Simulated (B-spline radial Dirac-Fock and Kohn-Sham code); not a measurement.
# Photoabsorption cross section of Pa by shell

System: the Pa atom, configuration [Rn] 5f2 6d1 7s2.

The run's input, task.json:

```json
{"items": [{
  "Z": 91,
  "q": 0,
  "cfg": [[1, 0, 2], [2, 0, 2], [2, 1, 6], [3, 0, 2], [3, 1, 6], [3, 2, 10], [4, 0, 2], [4, 1, 6], [4, 2, 10], [4, 3, 14], [5, 0, 2], [5, 1, 6], [5, 2, 10], [5, 3, 2], [6, 0, 2], [6, 1, 6], [6, 2, 1], [7, 0, 2]],
  "A": 231,
  "rrms": 5.6995,
  "do": ["binding", "quiet", "photo", "scan"],
  "hv": [21.22, 40.81, 60, 80, 100, 150, 200, 300, 400, 600, 800, 1000, 1253.6, 1486.9, 2000, 2984.4, 4000, 5414.7, 6000, 8047.8, 9251.7, 12000, 15000, 17479.3, 22162.9, 30000, 40000, 59318.2, 80000, 100000, 150000, 200000]
}]}
```

Command: `python xray_run.py task.json out`

The computed values come from a radial finite-basis atomic code: a relativistic central-field model (Hartree-Slater potential of the initial state, Latter tail, multipole expansion of the photon field, Dirac-Fock thresholds).

Computed thresholds (eV): K 112598.4, L1 21119.0, L2 20318.0, L3 16735.4, M1 5377.1, M2 5015.9, M3 4185.5, M4 3615.2, M5 3448.1, N1 1396.7, N2 1234.1, N3 1017.0, N4 756.6, N5 716.5, N6 372.5, N7 362.6, O1 317.6, O2 253.0, O3 203.1, O4 105.5, O5 98.05, O6 5.17, O7 4.57, P1 53.04, P2 32.54, P3 24.11, P4 4.64, P5 4.39, Q1 5.15.

| photon energy (eV) | total (b) | K (%) | L (%) | M (%) | N (%) | O (%) | P (%) | Q (%) | tabulated (b) |
| --- | --- | --- | --- | --- | --- | --- | --- | --- | --- |
| 21.22 | 7.004e+06 | – | – | – | – | 47.0 | 50.4 | 2.6 | – |
| 40.81 | 1.329e+07 | – | – | – | – | 41.4 | 58.3 | 0.3 | – |
| 60 | 6.786e+06 | – | – | – | – | 62.0 | 37.7 | 0.3 | – |
| 80 | 3.377e+06 | – | – | – | – | 68.0 | 31.7 | 0.3 | – |
| 100 | 4.063e+06 | – | – | – | – | 85.1 | 14.7 | 0.2 | – |
| 150 | 2.534e+06 | – | – | – | – | 90.1 | 9.6 | 0.3 | – |
| 200 | 699700 | – | – | – | – | 78.2 | 21.2 | 0.7 | – |
| 300 | 668700 | – | – | – | – | 87.2 | 12.4 | 0.4 | – |
| 400 | 951400 | – | – | – | 37.5 | 56.3 | 6.0 | 0.2 | – |
| 600 | 4.366e+06 | – | – | – | 89.8 | 9.4 | 0.8 | 0.0 | – |
| 800 | 3.574e+06 | – | – | – | 90.8 | 8.6 | 0.6 | 0.0 | – |
| 1000 | 2.493e+06 | – | – | – | 90.0 | 9.3 | 0.7 | 0.0 | – |
| 1253.6 | 1.786e+06 | – | – | – | 89.8 | 9.5 | 0.7 | 0.0 | – |
| 1486.9 | 1.304e+06 | – | – | – | 89.2 | 10.0 | 0.7 | 0.0 | 1.294e+06 |
| 2000 | 706100 | – | – | – | 87.9 | 11.2 | 0.8 | 0.0 | 698700 |
| 2984.4 | 291600 | – | – | – | 86.0 | 13.0 | 1.1 | 0.0 | 289000 |
| 4000 | 500800 | – | – | 70.2 | 25.2 | 4.2 | 0.4 | 0.0 | 500500 |
| 5414.7 | 304300 | – | – | 76.2 | 19.8 | 3.6 | 0.3 | 0.0 | – |
| 6000 | 236900 | – | – | 76.2 | 19.8 | 3.7 | 0.4 | 0.0 | 235400 |
| 8047.8 | 114400 | – | – | 75.9 | 19.8 | 3.9 | 0.4 | 0.0 | 113700 |
| 9251.7 | 80590 | – | – | 75.8 | 19.8 | 4.0 | 0.5 | 0.0 | 79990 |
| 12000 | 41540 | – | – | 75.7 | 19.7 | 4.1 | 0.5 | 0.0 | 41200 |
| 15000 | 23320 | – | – | 75.5 | 19.7 | 4.3 | 0.6 | 0.0 | 23250 |
| 17479.3 | 37370 | – | 58.0 | 31.6 | 8.3 | 1.8 | 0.2 | 0.0 | 37350 |
| 22162.9 | 32440 | – | 74.0 | 19.6 | 5.1 | 1.2 | 0.2 | 0.0 | 32510 |
| 30000 | 14950 | – | 74.6 | 19.0 | 5.0 | 1.2 | 0.2 | 0.0 | 15000 |
| 40000 | 7048 | – | 75.0 | 18.7 | 4.9 | 1.2 | 0.2 | 0.0 | 7063 |
| 59318.2 | 2471 | – | 75.3 | 18.4 | 4.9 | 1.2 | 0.2 | 0.0 | 2475 |
| 80000 | 1104 | – | 75.4 | 18.3 | 4.9 | 1.2 | 0.2 | 0.0 | 1106 |
| 100000 | 603.2 | – | 75.4 | 18.3 | 4.9 | 1.2 | 0.2 | 0.0 | 604.3 |
| 150000 | 894.8 | 77.5 | 17.0 | 4.1 | 1.1 | 0.3 | 0.0 | 0.0 | 903.8 |
| 200000 | 426.7 | 78.2 | 16.4 | 4.0 | 1.1 | 0.3 | 0.0 | 0.0 | 431.2 |

Tabulated values: Elam, Ravel and Sieber (2002) photoabsorption table (xraylib 4.2).

Problem. With what power of the photon energy does the total fall between 150000 and 200000 eV?

Solution. As E^-2.57. The non-relativistic Born limit for an s electron far above threshold is E^-3.5; near threshold and at relativistic energies the fall is slower.
